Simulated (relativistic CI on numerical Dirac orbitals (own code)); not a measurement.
**Energy levels of Mt LXIV**

These numbers are calculated, not measured: Dirac-Coulomb-Breit CI, separate exchange-only KLI orbitals for each configuration, a model potential for QED, unscaled Slater integrals (own radial code, finite nucleus).

Configurations in the expansion (outside the closed core [Ar] 3d10): 4s2 4p6 4d10, 4s2 4p6 4d9 4f, 4s2 4p5 4d10 4f, 4s 4p6 4d10 4f, 4s2 4p6 4d9 5s, 4s2 4p6 4d9 5p, 4s2 4p6 4d9 5d, 4s2 4p5 4d10 5s, 4s2 4p6 4d9 5f, 4s2 4p5 4d10 5p, 4s2 4p6 4d9 5g, 4s2 4p6 4d9 6s, 4s2 4p5 4d10 5d, 4s2 4p6 4d9 6p, 4s 4p6 4d10 5s, 4s2 4p5 4d10 5f, 4s2 4p6 4d9 6d, 4p6 4d10 4f2, 4p6 4d9 4f3, 4p5 4d10 4f3, 4p6 4d9 4f2 5s, 4p6 4d9 4f2 5p, 4p6 4d9 4f2 5d. Double excitations out of closed p, d and f shells are left out; levels of such configurations are missing from the list, as are those of other unlisted configurations, and high levels can miss mixing partners. These lack a partner that the ground configuration has and come out too high: 4s2 4p5 4d10 5s, 4s2 4p6 4d9 5f, 4s2 4p5 4d10 5p, 4s2 4p6 4d9 5g, 4s2 4p6 4d9 6s.

| No. | Configuration | Term | J | E (eV) | % | Landé g |
| --- | --- | --- | --- | --- | --- | --- |
| 1 | 4s2 4p6 4d10 | 1S | 0 | 0.00 | 100 |  |
| 2 | 4s2 4p6 4d9 4f | 3P° | 0 | 361.88 | 100 |  |
| 3 | 4s2 4p6 4d9 4f | 3P° | 1 | 368.58 | 67 | 1.157 |
| 4 | 4s2 4p6 4d9 4f | 3H° | 5 | 373.92 | 54 | 1.016 |
| 5 | 4s2 4p6 4d9 4f | 3D° | 2 | 375.89 | 53 | 1.051 |
| 6 | 4s2 4p6 4d9 4f | 3F° | 3 | 380.63 | 55 | 1.039 |
| 7 | 4s2 4p6 4d9 4f | 3G° | 4 | 381.54 | 50 | 1.017 |
| 8 | 4s2 4p6 4d9 4f | 3H° | 6 | 411.18 | 100 | 1.156 |
| 9 | 4s2 4p6 4d9 4f | 1D° | 2 | 413.26 | 51 | 1.120 |
| 10 | 4s2 4p6 4d9 4f | 3F° | 4 | 420.32 | 66 | 1.150 |
| 11 | 4s2 4p6 4d9 4f | 3G° | 5 | 423.32 | 82 | 1.153 |
| 12 | 4s2 4p6 4d9 4f | 3D° | 3 | 424.51 | 48 | 1.130 |
| 13 | 4s2 4p6 4d9 4f | 3D° | 1 | 442.53 | 52 | 0.873 |
| 14 | 4s2 4p6 4d9 4f | 3H° | 4 | 502.34 | 83 | 0.825 |
| 15 | 4s2 4p6 4d9 4f | 3F° | 2 | 506.46 | 52 | 0.857 |
| 16 | 4s2 4p6 4d9 4f | 3G° | 3 | 515.41 | 69 | 0.824 |
| 17 | 4s2 4p6 4d9 4f | 3P° | 2 | 540.15 | 47 | 1.264 |
| 18 | 4s2 4p6 4d9 4f | 3H° | 5 | 545.67 | 45 | 1.031 |
| 19 | 4s2 4p6 4d9 4f | 3F° | 3 | 550.97 | 41 | 1.130 |
| 20 | 4s2 4p6 4d9 4f | 3G° | 4 | 552.83 | 47 | 1.064 |
| 21 | 4s2 4p6 4d9 4f | 1P° | 1 | 556.29 | 79 | 0.940 |
| 22 | 4s2 4p5 4d10 4f | 3D | 1 | 845.62 | 100 | 0.490 |
| 23 | 4s2 4p5 4d10 4f | 3G | 4 | 853.83 | 54 | 1.025 |
| 24 | 4s2 4p5 4d10 4f | 3D | 2 | 855.27 | 54 | 0.936 |
| 25 | 4s2 4p5 4d10 4f | 3F | 3 | 859.54 | 51 | 0.989 |
| 26 | 4s2 4p5 4d10 4f | 3G | 5 | 890.75 | 100 | 1.189 |
| 27 | 4s2 4p5 4d10 4f | 1F | 3 | 896.51 | 44 | 1.130 |
| 28 | 4s2 4p5 4d10 4f | 3F | 4 | 902.29 | 71 | 1.169 |
| 29 | 4s2 4p5 4d10 4f | 1D | 2 | 903.69 | 63 | 0.990 |
| 30 | 4s2 4p6 4d9 5s | 3D | 3 | 1168.88 | 100 | 1.323 |
| 31 | 4s2 4p6 4d9 5s | 1D | 2 | 1171.08 | 59 | 1.057 |
| 32 | 4s2 4p6 4d9 5p | 3P° | 2 | 1276.28 | 49 | 1.283 |
| 33 | 4s2 4p6 4d9 5p | 3F° | 3 | 1277.65 | 45 | 1.099 |
| 34 | 4s2 4p6 4d9 5s | 3D | 1 | 1300.02 | 100 | 0.486 |
| 35 | 4s2 4p6 4d9 5s | 3D | 2 | 1301.46 | 59 | 1.086 |
| 36 | 4s2 4p6 4d9 5p | 3F° | 2 | 1407.61 | 75 | 0.752 |
| 37 | 4s2 4p6 4d9 5p | 3D° | 1 | 1411.42 | 49 | 0.827 |
| 38 | 4s2 4p6 4d9 5p | 3F° | 4 | 1584.08 | 100 | 1.241 |
| 39 | 4s2 4p6 4d9 5p | 1D° | 2 | 1584.61 | 46 | 1.205 |
| 40 | 4s2 4p6 4d9 5p | 1P° | 1 | 1584.81 | 57 | 1.107 |
| 41 | 4s2 4p5 4d10 4f | 3G | 3 | 1587.05 | 73 | 0.814 |
| 42 | 4s2 4p6 4d9 5p | 3D° | 3 | 1589.46 | 71 | 1.230 |
| 43 | 4s2 4p5 4d10 4f | 3F | 2 | 1598.49 | 44 | 0.877 |
| 44 | 4s2 4p5 4d10 4f | 3D | 3 | 1628.21 | 53 | 1.190 |
| 45 | 4s2 4p5 4d10 4f | 3G | 4 | 1631.44 | 41 | 1.073 |
| 46 | 4s2 4p5 4d10 5s | 3P° | 2 | 1648.45 | 97 | 1.478 |
| 47 | 4s2 4p5 4d10 5s | 1P° | 1 | 1652.38 | 64 | 1.145 |
| 48 | 4s2 4p6 4d9 5p | 3P° | 0 | 1711.94 | 100 |  |
| 49 | 4s2 4p6 4d9 5p | 3F° | 3 | 1716.82 | 53 | 1.058 |
| 50 | 4s2 4p6 4d9 5p | 3P° | 1 | 1716.87 | 51 | 1.037 |
| 51 | 4s2 4p6 4d9 5p | 3D° | 2 | 1720.11 | 53 | 1.059 |
| 52 | 4s2 4p6 4d9 5d | 3P | 1 | 1728.90 | 32 | 1.548 |
| 53 | 4s2 4p6 4d9 5d | 3D | 2 | 1738.78 | 37 | 1.170 |
| 54 | 4s2 4p6 4d9 5d | 3G | 4 | 1743.17 | 51 | 1.038 |
| 55 | 4s2 4p6 4d9 5d | 3F | 3 | 1747.01 | 49 | 1.077 |
| 56 | 4s2 4p5 4d10 5p | 3D | 2 | 1761.98 | 36 | 1.153 |
| 57 | 4s2 4p5 4d10 5p | 3P | 1 | 1764.86 | 34 | 1.479 |
| 58 | 4s2 4p6 4d9 5d | 1P | 1 | 1796.82 | 55 | 1.173 |
| 59 | 4s2 4p6 4d9 5d | 3G | 5 | 1798.69 | 100 | 1.191 |
| 60 | 4s2 4p6 4d9 5d | 3D | 3 | 1802.39 | 61 | 1.188 |
| 61 | 4s2 4p6 4d9 5d | 1D | 2 | 1802.88 | 48 | 1.184 |
| 62 | 4s2 4p6 4d9 5d | 3F | 4 | 1804.26 | 81 | 1.193 |
| 63 | 4s 4p6 4d10 4f | 3F° | 2 | 1818.03 | 100 | 0.656 |
| 64 | 4s2 4p6 4d9 5d | 3P | 0 | 1821.16 | 71 |  |
| 65 | 4s 4p6 4d10 4f | 3F° | 3 | 1821.73 | 69 | 1.045 |
| 66 | 4s 4p6 4d10 4f | 3F° | 4 | 1858.78 | 100 | 1.239 |
| 67 | 4s 4p6 4d10 4f | 1F° | 3 | 1865.74 | 69 | 1.017 |
| 68 | 4s2 4p6 4d9 5d | 3D | 1 | 1874.02 | 54 | 0.804 |
| 69 | 4s2 4p6 4d9 5d | 3G | 3 | 1874.08 | 82 | 0.789 |
| 70 | 4s2 4p6 4d9 5d | 3F | 2 | 1879.41 | 66 | 0.793 |

Energies count from the lowest computed level; ° marks odd parity.

The mean weight of the leading LS term, summed over parents, in these 70 levels is 64 %, and that of the leading jj configuration (from the same eigenvectors) 97 %, so jj coupling describes them better and the LS labels are nominal.

At this charge energies of transitions that change n are usually good to better than 1 %, and those within a shell (Δn = 0) to a few per cent.

LS names give the leading component of a level, which can be under half, so a name can repeat, a term be missing and a line seem to break the LS rules.

The calculation behind this took 2.8 s of wall time on one thread of AMD EPYC 9R14 (Zen 4). The host was shared with other jobs, which can slow a run.
